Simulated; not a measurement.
A short molecular-dynamics run on `CB(F)I`.

```yaml
crystal:
  periodic: [false, false, false]
  atoms:
    - {symbol: C, position_ang: [0.080494, 0.754626, 0.005685]}
    - {symbol: B, position_ang: [0.152652, -0.794351, 0.050734]}
    - {symbol: F, position_ang: [1.223615, -1.437713, 0.461638]}
    - {symbol: I, position_ang: [-1.510769, -2.016137, -0.547062]}
    - {symbol: H, position_ang: [-0.217586, 1.099276, -0.987965]}
    - {symbol: H, position_ang: [-0.696974, 1.107694, 0.690839]}
    - {symbol: H, position_ang: [1.029769, 1.218605, 0.280430]}
basis:
  gaussian: {orbitals: def2-SVP}
hamiltonian: {xc: {name: r2SCAN}, dispersion: d3bj}
md: {timestep: 0.5 fs, n_steps: 30, ensemble: nvt_nose_hoover, temperature: 500, initial_velocities: maxwell_boltzmann, seed: 367}
```

```sh
$ dft run in.yaml --threads 2 --pin off --events-out ev --progress --plain --max-ram 32768MiB --backend cpu
```

```
step  time (fs)  potential energy (eV)  kinetic (eV)  T (K)  conserved (eV)
   0        0.0            -12580.0269        0.3231    500     -12579.7038
   1        0.5            -12580.0266        0.3228    499     -12579.7038
   2        1.0            -12580.0078        0.3043    471     -12579.7035
   3        1.5            -12579.9745        0.2714    420     -12579.7031
   4        2.0            -12579.9331        0.2305    357     -12579.7026
   5        2.5            -12579.8912        0.1890    292     -12579.7022
   6        3.0            -12579.8554        0.1535    237     -12579.7019
   7        3.5            -12579.8302        0.1284    199     -12579.7018
   8        4.0            -12579.8176        0.1158    179     -12579.7019
   9        4.5            -12579.8164        0.1144    177     -12579.7021
  10        5.0            -12579.8231        0.1208    187     -12579.7024
  11        5.5            -12579.8323        0.1295    200     -12579.7028
  12        6.0            -12579.8381        0.1351    209     -12579.7031
  13        6.5            -12579.8365        0.1335    207     -12579.7032
  14        7.0            -12579.8266        0.1238    192     -12579.7030
  15        7.5            -12579.8118        0.1096    170     -12579.7025
  16        8.0            -12579.7995        0.0978    151     -12579.7020
  17        8.5            -12579.7977        0.0964    149     -12579.7016
  18        9.0            -12579.8121        0.1108    171     -12579.7016
  19        9.5            -12579.8424        0.1407    218     -12579.7021
  20       10.0            -12579.8820        0.1798    278     -12579.7027
  21       10.5            -12579.9211        0.2184    338     -12579.7033
  22       11.0            -12579.9498        0.2469    382     -12579.7037
  23       11.5            -12579.9621        0.2592    401     -12579.7037
  24       12.0            -12579.9567        0.2542    393     -12579.7035
  25       12.5            -12579.9371        0.2351    364     -12579.7031
  26       13.0            -12579.9096        0.2082    322     -12579.7026
  27       13.5            -12579.8813        0.1805    279     -12579.7022
  28       14.0            -12579.8588        0.1583    245     -12579.7020
  29       14.5            -12579.8461        0.1458    226     -12579.7019
  30       15.0            -12579.8447        0.1444    223     -12579.7020
```

Velocities are drawn at the set temperature; a run this short doesn't reach equilibrium.

Frames (Å, forces in eV/Å):

```xyz
7
time=0.0 fs
C     0.080    0.755    0.006    0.018   -0.182    0.006
B     0.153   -0.794    0.051   -0.032    0.087   -0.016
F     1.224   -1.438    0.462    0.206   -0.118    0.081
I    -1.511   -2.016   -0.547   -0.156   -0.108   -0.055
H    -0.218    1.099   -0.988   -0.090    0.103   -0.263
H    -0.697    1.108    0.691   -0.207    0.099    0.171
H     1.030    1.219    0.280    0.261    0.118    0.077
7
time=0.5 fs
C     0.079    0.753    0.006    0.272    0.267   -0.102
B     0.156   -0.792    0.050   -0.136   -0.034   -0.087
F     1.224   -1.437    0.462    0.262   -0.133    0.101
I    -1.511   -2.016   -0.547   -0.122   -0.084   -0.043
H    -0.202    1.113   -0.999   -0.103   -0.051    0.092
H    -0.705    1.095    0.702    0.011    0.097   -0.031
H     1.046    1.217    0.274   -0.184   -0.062    0.070
7
time=1.0 fs
C     0.077    0.752    0.007    0.500    0.685   -0.212
B     0.160   -0.789    0.049   -0.237   -0.154   -0.154
F     1.224   -1.436    0.463    0.315   -0.148    0.120
I    -1.511   -2.017   -0.547   -0.089   -0.061   -0.031
H    -0.187    1.127   -1.009   -0.126   -0.204    0.430
H    -0.714    1.082    0.714    0.223    0.099   -0.229
H     1.063    1.216    0.268   -0.586   -0.217    0.075
7
time=1.5 fs
C     0.076    0.750    0.007    0.695    1.047   -0.316
B     0.163   -0.786    0.049   -0.334   -0.271   -0.217
F     1.224   -1.435    0.463    0.366   -0.162    0.138
I    -1.512   -2.017   -0.547   -0.056   -0.038   -0.019
H    -0.172    1.141   -1.018   -0.162   -0.346    0.728
H    -0.721    1.069    0.724    0.413    0.109   -0.409
H     1.077    1.214    0.261   -0.922   -0.339    0.096
7
time=2.0 fs
C     0.074    0.749    0.008    0.858    1.335   -0.406
B     0.167   -0.783    0.048   -0.426   -0.382   -0.275
F     1.224   -1.434    0.464    0.413   -0.174    0.154
I    -1.512   -2.017   -0.547   -0.026   -0.017   -0.009
H    -0.158    1.153   -1.026   -0.210   -0.469    0.966
H    -0.728    1.057    0.734    0.571    0.129   -0.562
H     1.090    1.211    0.256   -1.181   -0.423    0.131
7
time=2.5 fs
C     0.073    0.748    0.008    0.990    1.542   -0.479
B     0.170   -0.781    0.047   -0.513   -0.485   -0.328
F     1.224   -1.434    0.465    0.457   -0.185    0.169
I    -1.512   -2.017   -0.547    0.004    0.003    0.001
H    -0.144    1.165   -1.032   -0.271   -0.566    1.137
H    -0.734    1.045    0.743    0.691    0.160   -0.679
H     1.100    1.207    0.250   -1.357   -0.469    0.181
7
time=3.0 fs
C     0.072    0.748    0.009    1.093    1.663   -0.532
B     0.173   -0.778    0.047   -0.595   -0.578   -0.377
F     1.224   -1.433    0.465    0.495   -0.194    0.181
I    -1.513   -2.017   -0.547    0.032    0.022    0.009
H    -0.131    1.175   -1.034   -0.342   -0.635    1.234
H    -0.737    1.033    0.749    0.768    0.201   -0.758
H     1.106    1.202    0.245   -1.451   -0.479    0.241
7
time=3.5 fs
C     0.071    0.747    0.009    1.165    1.697   -0.562
B     0.176   -0.776    0.046   -0.671   -0.662   -0.420
F     1.224   -1.432    0.466    0.528   -0.200    0.192
I    -1.513   -2.018   -0.547    0.059    0.040    0.017
H    -0.118    1.184   -1.034   -0.420   -0.672    1.256
H    -0.739    1.022    0.754    0.801    0.251   -0.795
H     1.110    1.196    0.240   -1.462   -0.454    0.312
7
time=4.0 fs
C     0.071    0.747    0.009    1.207    1.645   -0.569
B     0.179   -0.774    0.045   -0.741   -0.736   -0.458
F     1.225   -1.432    0.466    0.555   -0.203    0.200
I    -1.513   -2.018   -0.547    0.084    0.056    0.023
H    -0.107    1.191   -1.031   -0.504   -0.675    1.201
H    -0.739    1.011    0.757    0.788    0.309   -0.790
H     1.109    1.188    0.236   -1.390   -0.395    0.392
7
time=4.5 fs
C     0.070    0.748    0.009    1.215    1.507   -0.551
B     0.182   -0.772    0.043   -0.804   -0.799   -0.491
F     1.225   -1.431    0.467    0.576   -0.204    0.206
I    -1.514   -2.018   -0.547    0.108    0.071    0.029
H    -0.097    1.196   -1.024   -0.589   -0.643    1.069
H    -0.737    1.001    0.759    0.730    0.372   -0.742
H     1.105    1.180    0.233   -1.236   -0.305    0.480
7
time=5.0 fs
C     0.070    0.749    0.009    1.187    1.288   -0.509
B     0.185   -0.770    0.042   -0.860   -0.852   -0.518
F     1.226   -1.430    0.468    0.590   -0.201    0.209
I    -1.514   -2.018   -0.548    0.131    0.085    0.034
H    -0.088    1.200   -1.016   -0.675   -0.575    0.862
H    -0.734    0.992    0.758    0.628    0.440   -0.654
H     1.099    1.171    0.232   -1.001   -0.184    0.575
7
time=5.5 fs
C     0.070    0.750    0.009    1.120    0.993   -0.441
B     0.187   -0.768    0.041   -0.909   -0.895   -0.540
F     1.226   -1.430    0.469    0.597   -0.195    0.210
I    -1.514   -2.018   -0.548    0.152    0.097    0.039
H    -0.081    1.202   -1.005   -0.758   -0.471    0.586
H    -0.729    0.984    0.756    0.487    0.508   -0.528
H     1.090    1.162    0.231   -0.689   -0.036    0.675
7
time=6.0 fs
C     0.071    0.751    0.008    1.018    0.636   -0.351
B     0.189   -0.767    0.039   -0.950   -0.930   -0.556
F     1.227   -1.429    0.469    0.597   -0.186    0.207
I    -1.515   -2.019   -0.548    0.172    0.109    0.042
H    -0.075    1.204   -0.993   -0.835   -0.336    0.250
H    -0.722    0.978    0.753    0.312    0.574   -0.370
H     1.079    1.153    0.232   -0.314    0.133    0.778
7
time=6.5 fs
C     0.071    0.752    0.008    0.889    0.237   -0.244
B     0.191   -0.766    0.038   -0.982   -0.958   -0.564
F     1.227   -1.429    0.470    0.589   -0.173    0.201
I    -1.515   -2.019   -0.548    0.191    0.120    0.044
H    -0.072    1.204   -0.980   -0.903   -0.175   -0.127
H    -0.715    0.972    0.748    0.111    0.635   -0.187
H     1.067    1.143    0.236    0.104    0.313    0.878
7
time=7.0 fs
C     0.072    0.753    0.007    0.751   -0.172   -0.130
B     0.193   -0.765    0.036   -1.005   -0.979   -0.565
F     1.228   -1.428    0.471    0.574   -0.157    0.193
I    -1.515   -2.019   -0.548    0.209    0.130    0.045
H    -0.071    1.204   -0.967   -0.956   -0.001   -0.516
H    -0.708    0.969    0.744   -0.102    0.688    0.006
H     1.056    1.135    0.241    0.528    0.492    0.966
7
time=7.5 fs
C     0.073    0.755    0.007    0.629   -0.551   -0.020
B     0.195   -0.764    0.034   -1.018   -0.996   -0.557
F     1.229   -1.428    0.472    0.552   -0.139    0.180
I    -1.516   -2.019   -0.548    0.225    0.139    0.046
H    -0.072    1.204   -0.956   -0.988    0.168   -0.877
H    -0.701    0.966    0.739   -0.311    0.727    0.196
H     1.046    1.128    0.248    0.911    0.652    1.033
7
time=8.0 fs
C     0.074    0.756    0.006    0.550   -0.854    0.071
B     0.196   -0.763    0.032   -1.022   -1.008   -0.540
F     1.230   -1.427    0.473    0.524   -0.118    0.165
I    -1.516   -2.019   -0.548    0.240    0.147    0.045
H    -0.075    1.205   -0.947   -0.993    0.312   -1.166
H    -0.695    0.966    0.735   -0.498    0.748    0.364
H     1.038    1.122    0.258    1.199    0.773    1.062
7
time=8.5 fs
C     0.075    0.757    0.006    0.534   -1.039    0.133
B     0.197   -0.763    0.030   -1.016   -1.017   -0.514
F     1.231   -1.427    0.474    0.489   -0.096    0.145
I    -1.516   -2.020   -0.548    0.254    0.154    0.042
H    -0.081    1.206   -0.940   -0.965    0.409   -1.339
H    -0.689    0.967    0.731   -0.643    0.748    0.492
H     1.033    1.118    0.271    1.347    0.841    1.041
7
time=9.0 fs
C     0.076    0.758    0.006    0.583   -1.079    0.165
B     0.198   -0.763    0.028   -1.001   -1.022   -0.478
F     1.232   -1.426    0.475    0.449   -0.073    0.123
I    -1.517   -2.020   -0.548    0.266    0.160    0.039
H    -0.089    1.208   -0.937   -0.899    0.444   -1.370
H    -0.686    0.971    0.729   -0.728    0.724    0.563
H     1.032    1.117    0.286    1.330    0.846    0.958
7
time=9.5 fs
C     0.078    0.758    0.005    0.680   -0.969    0.174
B     0.199   -0.763    0.026   -0.976   -1.023   -0.433
F     1.233   -1.426    0.476    0.403   -0.050    0.097
I    -1.517   -2.020   -0.548    0.277    0.165    0.035
H    -0.099    1.212   -0.937   -0.794    0.414   -1.252
H    -0.684    0.975    0.728   -0.745    0.673    0.568
H     1.033    1.117    0.303    1.154    0.791    0.812
7
time=10.0 fs
C     0.079    0.759    0.005    0.793   -0.728    0.171
B     0.199   -0.763    0.023   -0.941   -1.020   -0.380
F     1.234   -1.425    0.477    0.353   -0.027    0.069
I    -1.517   -2.020   -0.548    0.286    0.169    0.029
H    -0.111    1.216   -0.940   -0.651    0.324   -1.006
H    -0.684    0.982    0.729   -0.691    0.595    0.506
H     1.037    1.119    0.322    0.851    0.687    0.610
7
time=10.5 fs
C     0.081    0.759    0.005    0.887   -0.393    0.174
B     0.199   -0.764    0.021   -0.899   -1.011   -0.320
F     1.235   -1.425    0.478    0.300   -0.005    0.038
I    -1.517   -2.020   -0.548    0.294    0.171    0.023
H    -0.125    1.221   -0.946   -0.480    0.191   -0.669
H    -0.685    0.990    0.730   -0.574    0.495    0.387
H     1.043    1.123    0.343    0.471    0.551    0.367
7
time=11.0 fs
C     0.083    0.759    0.004    0.934   -0.008    0.193
B     0.199   -0.764    0.018   -0.849   -0.994   -0.253
F     1.237   -1.424    0.479    0.243    0.017    0.006
I    -1.518   -2.021   -0.548    0.301    0.173    0.017
H    -0.140    1.227   -0.953   -0.289    0.035   -0.289
H    -0.688    0.999    0.733   -0.410    0.375    0.224
H     1.051    1.128    0.365    0.069    0.401    0.102
7
time=11.5 fs
C     0.085    0.760    0.004    0.923    0.383    0.234
B     0.199   -0.765    0.016   -0.792   -0.968   -0.182
F     1.238   -1.424    0.480    0.184    0.039   -0.028
I    -1.518   -2.021   -0.548    0.306    0.175    0.009
H    -0.156    1.232   -0.961   -0.091   -0.124    0.093
H    -0.692    1.009    0.736   -0.218    0.243    0.039
H     1.058    1.134    0.387   -0.312    0.252   -0.165
7
time=12.0 fs
C     0.087    0.760    0.004    0.853    0.744    0.297
B     0.199   -0.767    0.013   -0.730   -0.932   -0.107
F     1.239   -1.423    0.480    0.123    0.059   -0.064
I    -1.518   -2.021   -0.548    0.310    0.175    0.002
H    -0.171    1.238   -0.968    0.105   -0.269    0.440
H    -0.697    1.020    0.739   -0.020    0.107   -0.149
H     1.065    1.141    0.408   -0.642    0.116   -0.419
7
time=12.5 fs
C     0.090    0.760    0.004    0.736    1.051    0.376
B     0.198   -0.768    0.010   -0.663   -0.885   -0.030
F     1.241   -1.423    0.481    0.061    0.078   -0.100
I    -1.519   -2.021   -0.548    0.312    0.174   -0.006
H    -0.187    1.242   -0.975    0.288   -0.390    0.731
H    -0.701    1.031    0.742    0.168   -0.029   -0.324
H     1.070    1.148    0.429   -0.903    0.000   -0.647
7
time=13.0 fs
C     0.092    0.761    0.004    0.584    1.285    0.463
B     0.197   -0.770    0.007   -0.592   -0.826    0.048
F     1.242   -1.422    0.482   -0.001    0.096   -0.136
I    -1.519   -2.021   -0.548    0.314    0.172   -0.014
H    -0.202    1.246   -0.980    0.453   -0.479    0.952
H    -0.705    1.041    0.744    0.329   -0.156   -0.471
H     1.074    1.155    0.447   -1.086   -0.093   -0.841
7
time=13.5 fs
C     0.095    0.762    0.004    0.410    1.437    0.550
B     0.197   -0.771    0.005   -0.519   -0.754    0.127
F     1.243   -1.422    0.483   -0.063    0.113   -0.173
I    -1.519   -2.021   -0.548    0.313    0.170   -0.022
H    -0.216    1.249   -0.982    0.595   -0.534    1.098
H    -0.709    1.052    0.745    0.456   -0.271   -0.582
H     1.074    1.161    0.464   -1.192   -0.160   -0.998
7
time=14.0 fs
C     0.097    0.763    0.004    0.226    1.502    0.631
B     0.196   -0.773    0.002   -0.443   -0.670    0.206
F     1.245   -1.421    0.484   -0.125    0.127   -0.209
I    -1.519   -2.022   -0.548    0.312    0.166   -0.030
H    -0.228    1.250   -0.982    0.710   -0.555    1.168
H    -0.711    1.062    0.745    0.541   -0.370   -0.651
H     1.072    1.168    0.479   -1.221   -0.200   -1.115
7
time=14.5 fs
C     0.100    0.764    0.004    0.038    1.477    0.701
B     0.195   -0.776   -0.001   -0.365   -0.574    0.285
F     1.246   -1.421    0.485   -0.185    0.139   -0.245
I    -1.520   -2.022   -0.548    0.309    0.161   -0.038
H    -0.239    1.250   -0.979    0.796   -0.540    1.162
H    -0.712    1.070    0.743    0.581   -0.451   -0.677
H     1.066    1.174    0.491   -1.174   -0.213   -1.188
7
time=15.0 fs
C     0.103    0.766    0.004   -0.148    1.362    0.756
B     0.194   -0.778   -0.003   -0.285   -0.467    0.362
F     1.247   -1.420    0.486   -0.244    0.149   -0.280
I    -1.520   -2.022   -0.548    0.305    0.155   -0.046
H    -0.247    1.249   -0.973    0.851   -0.491    1.081
H    -0.711    1.078    0.740    0.575   -0.512   -0.658
H     1.058    1.179    0.500   -1.054   -0.197   -1.215
```

Hardware: 2 threads of a server CPU on a shared host. Wall time 71 s, peak host memory 0.18 GiB.
